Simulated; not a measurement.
Cf32+, configuration [Kr] 4d10 4f14 5s2 5p4 (the NIST ground configuration). Calculated with a radial shooting solver on a logarithmic mesh with Libxc functionals: Dirac Kohn-Sham, exchange-only PBE, spin-unpolarised, spherical densities, finite nucleus; open shells fill j = l - 1/2 first; Fermi nuclear charge, rms radius 5.84 fm (estimated from 0.836 A^(1/3) + 0.57 fm).

X-ray form factor f0, the Fourier transform of the density (f0(0) = 66):

sin(theta)/lambda (1/angstrom),f0 (electrons)
0.05,65.887
0.1,65.549
0.15,64.994
0.2,64.230
0.25,63.273
0.3,62.140
0.4,59.421
0.5,56.247
0.6,52.795
0.8,45.687
1,39.057
1.25,32.086
1.5,26.647
2,19.431

The calculation behind this needed 0.13 s of wall time on one thread (processor not recorded).
